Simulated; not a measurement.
Reactions of C₂H₆BFS (`BCC(F)S`).

Computed with an electronic-structure code on PBE0-D4/def2-TZVP structures; ΔE is electronic, products minus reactants. CCSD(T)/CBS is the MP2 limit (def2-TZVPP, def2-QZVPP) plus CCSD(T) − MP2 in def2-TZVPP, frozen cores. This one scheme is used for every species. Functionals use def2-TZVPP. def2 core potentials past Kr. For Br, Ge, I, Se outer-core shells are correlated without core-valence functions, which leaves a few kJ/mol of doubt a bond. Scalar relativity is left out up to krypton. Each species was taken in one conformer, which may not be the lowest. Close contacts that the SMILES don't draw, and that count in the energies: S···B 2.15 Å in `BCC(F)S`; I···B 2.50 Å in `BCI`.

| reaction | ωB97X-V (kJ/mol) | r2SCAN-D4 (kJ/mol) | PBE0-D4 (kJ/mol) |
| --- | --- | --- | --- |
| `BCC(F)S` + NH₃ → `NC(F)S` + `BC` | 18 | 27 | 32 |
| `BCC(F)S` + `N#CO` → `BOC#N` + `CC(F)S` | -118 | -106 | -99 |
| `BCC(F)S` + `F[SiH2]N[SiH3]` → `BN([SiH3])[SiH2]F` + `CC(F)S` | -110 | -100 | -96 |
| `BCC(F)S` + `[AlH2][SH]` → `B[S][AlH2]` + `CC(F)S` | -73 | -66 | -63 |
| `BCC(F)S` + `C[SiH](F)P` → `BP[SiH](C)F` + `CC(F)S` | -37 | -34 | -29 |
| `BCC(F)S` + `C[O][GeH3]` → `[BH2][GeH2][O]C` + `CC(F)S` | 18 | 29 | 31 |
| `BCC(F)S` + HI → `BCI` + `FCS` | 6 | 7 | 9 |
| `BCC(F)S` + H₂Se → `FC(S)[SeH]` + `BC` | 32 | 39 | 44 |
| `BCC(F)S` + HBr → `BCC(F)Br` + H₂S | 10 | 19 | 25 |
| `BCC(F)S` + `CCNC` → `BN(C)CC` + `CC(F)S` | -146 | -140 | -134 |

(1) Give the CCSD(T)/CBS values in the same order. (An estimate is asked.)

Largest T1 diagnostic: 0.016, for `BOC#N`.

Answers

(1) Computed: 27, -119, -112, -75, -39, 15, -7, 31, 10, -150 kJ/mol.

Wall-clock times of runs on species here (2 to 15 atoms): PBE0-D4/def2-TZVPP single point (25 runs), 0.25 to 10 s each on 2 to 4 threads; PBE0-D4/def2-TZVP vibrational analysis (21 runs), 2.9 s to 17 min each on 2 to 4 threads, plus one NVIDIA H100 GPU for one of the runs. They ran on various AMD EPYC, Arm Neoverse and Intel Xeon processors (where recorded). Some hosts and some GPUs were shared, and the program was a development build.
